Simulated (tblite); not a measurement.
Compound: C2H8BrGeSi (doublet state).
Numbering: `[CH2:1][SiH2:2][CH2:3][GeH2:4][Br:5]` (hydrogens: H6, H7 on C1; H8, H9 on Si2; H10, H11 on C3; H12, H13 on Ge4)

Computed with GFN2-xTB (tblite), gas phase: L-BFGS steps from a force-field or distance-geometry start until the largest atomic force falls under 0.01 eV/Å.

The end geometry, which sets the zero of energy:
```
atom  x, y, z in Å
C1     -1.6141   -0.0674    1.2731
Si2    -1.1818   -0.7815   -0.3691
C3      0.2402    0.2505   -1.1460
Ge4     1.7310    0.6800    0.0618
Br5     2.5152   -1.2154    1.0571
H6     -0.8669    0.1670    2.0145
H7     -2.6283    0.0756    1.6000
H8     -2.3150   -0.7099   -1.2965
H9     -0.6909   -2.1647   -0.2629
H10    -0.1528    1.1924   -1.5257
H11     0.6388   -0.2937   -2.0036
H12     1.3734    1.5978    1.2144
H13     2.9468    1.2698   -0.6348
```

Question: These geometries come from the run, each turned onto the end geometry. Order them by energy, lowest first.
A.
```
atom  x, y, z in Å
C1     -1.7324    0.0291    1.2358
Si2    -1.1385   -0.8332   -0.2797
C3      0.2287    0.2427   -1.1061
Ge4     1.7703    0.6446    0.0423
Br5     2.8529   -1.2796    0.5987
H6     -1.2781   -0.1172    2.2011
H7     -2.5802    0.6913    1.2328
H8     -2.1936   -0.9331   -1.2948
H9     -0.5683   -2.1458    0.0401
H10    -0.2062    1.1888   -1.4241
H11     0.5823   -0.2661   -2.0033
H12     1.4179    1.2860    1.3687
H13     2.8406    1.4930   -0.6291
```
B.
```
atom  x, y, z in Å
C1     -1.6378   -0.0717    1.2687
Si2    -1.1653   -0.8014   -0.3547
C3      0.2227    0.2780   -1.1360
Ge4     1.7392    0.6815    0.0500
Br5     2.5208   -1.2212    1.0342
H6     -0.9438   -0.0084    2.0911
H7     -2.6341    0.2627    1.4949
H8     -2.2883   -0.7976   -1.2966
H9     -0.6072   -2.1524   -0.2060
H10    -0.1921    1.2262   -1.4755
H11     0.6091   -0.2350   -2.0177
H12     1.4171    1.6096    1.2054
H13     2.9553    1.2303   -0.6755
```
C.
```
atom  x, y, z in Å
C1     -1.7018    0.0700    1.2053
Si2    -1.1257   -0.8686   -0.2743
C3      0.1967    0.2617   -1.1302
Ge4     1.7424    0.6214    0.0465
Br5     2.8298   -1.3262    0.5104
H6     -1.2610   -0.0568    2.1796
H7     -2.4742    0.8190    1.1609
H8     -2.1898   -1.0680   -1.2623
H9     -0.5153   -2.1488    0.1106
H10    -0.2535    1.2174   -1.4135
H11     0.5631   -0.2085   -2.0460
H12     1.3563    1.1560    1.4081
H13     2.8286    1.5319   -0.5128
```
D.
```
atom  x, y, z in Å
C1     -1.6767   -0.0412    1.2563
Si2    -1.1599   -0.8156   -0.3329
C3      0.2283    0.2584   -1.1243
Ge4     1.7613    0.6549    0.0404
Br5     2.6590   -1.2376    0.9341
H6     -1.0471   -0.0598    2.1295
H7     -2.6364    0.4193    1.4078
H8     -2.2590   -0.8369   -1.3031
H9     -0.5989   -2.1576   -0.1309
H10    -0.1877    1.2187   -1.4251
H11     0.5832   -0.2328   -2.0310
H12     1.4126    1.5020    1.2449
H13     2.9169    1.3287   -0.6834
```
E.
```
atom  x, y, z in Å
C1     -1.6410    0.0917    1.1603
Si2    -1.1229   -0.9236   -0.2913
C3      0.1612    0.2557   -1.0875
Ge4     1.6804    0.5902    0.0931
Br5     2.7591   -1.3773    0.5102
H6     -1.1171    0.0535    2.1019
H7     -2.3409    0.9041    1.0598
H8     -2.1903   -1.1353   -1.2854
H9     -0.4341   -2.1693    0.0977
H10    -0.2883    1.2224   -1.2948
H11     0.5108   -0.1486   -2.0313
H12     1.2876    1.1288    1.4542
H13     2.7311    1.5083   -0.5047
```

Answer: B (0.004 eV), D (0.008 eV), A (0.014 eV), C (0.030 eV), E (0.081 eV).

In the order of the answer:

```json
{"step": "94", "E above end (eV)": "0.004", "largest force (eV/Å)": "0.04", "rms force component (eV/Å)": "0.011", "rms distance from end (Å)": "0.098", "rms bond change (Å)": "0.001", "bond most changed (Å)": "Si2–C3 +0.003"}
{"step": "82", "E above end (eV)": "0.008", "largest force (eV/Å)": "0.05", "rms force component (eV/Å)": "0.015", "rms distance from end (Å)": "0.171", "rms bond change (Å)": "0.002", "bond most changed (Å)": "Si2–C3 +0.004"}
{"step": "69", "E above end (eV)": "0.014", "largest force (eV/Å)": "0.03", "rms force component (eV/Å)": "0.010", "rms distance from end (Å)": "0.345", "rms bond change (Å)": "0.003", "bond most changed (Å)": "Si2–H9 -0.005"}
{"step": "22", "E above end (eV)": "0.030", "largest force (eV/Å)": "0.18", "rms force component (eV/Å)": "0.049", "rms distance from end (Å)": "0.407", "rms bond change (Å)": "0.006", "bond most changed (Å)": "Si2–C3 +0.018"}
{"step": "8", "E above end (eV)": "0.081", "largest force (eV/Å)": "0.23", "rms force component (eV/Å)": "0.085", "rms distance from end (Å)": "0.441", "rms bond change (Å)": "0.005", "bond most changed (Å)": "C3–Ge4 -0.013"}
```

What follows is the cost of the whole relaxation. On an Arm Neoverse V1 with one thread, on a shared host, this took 0.9 s of wall time.
